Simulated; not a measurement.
Problem. These are the eigenvalues of the occupied orbitals of an atom or ion with whole-number occupations (eV). All-electron calculation, Dirac Kohn-Sham, exchange-only PBE, spin-unpolarised, spherical densities, finite nucleus; Fermi nuclear charge, rms radius of each element as measured or else 0.836 A^(1/3) + 0.57 fm. Program: a radial shooting solver on a logarithmic mesh with Libxc functionals.

| orbital | eigenvalue |
|---|---|
| 1s1/2 | -140139.2 |
| 2s1/2 | -28160.20 |
| 2p1/2 | -27318.82 |
| 2p3/2 | -21763.60 |
| 3s1/2 | -8365.978 |
| 3p1/2 | -7974.066 |
| 3p3/2 | -6662.020 |
| 3d3/2 | -6045.510 |
| 3d5/2 | -5790.564 |
| 4s1/2 | -3237.940 |
| 4p1/2 | -3055.403 |
| 4p3/2 | -2682.989 |
| 4d3/2 | -2394.941 |
| 4d5/2 | -2326.231 |
| 4f5/2 | -1952.962 |
| 4f7/2 | -1932.969 |

Which element is it, and in what charge state? The configuration may be excited. Open shells, if any, fill j = l - 1/2 first.

Solution. Z = 99, einsteinium, charge +41: Es41+ in [Kr] 4d10 4f12. The list shows which subshells hold electrons but not how many an open one holds; the 1s level, -5150 hartree, gives Z - s = 101.5 by -(Z - s)^2/2, which with screening and relativity narrows Z to a few neighbours, and the depths of the outer levels then fix element, charge and occupations together.

Timing: the calculation behind this needed 0.12 s on one thread (processor not recorded).
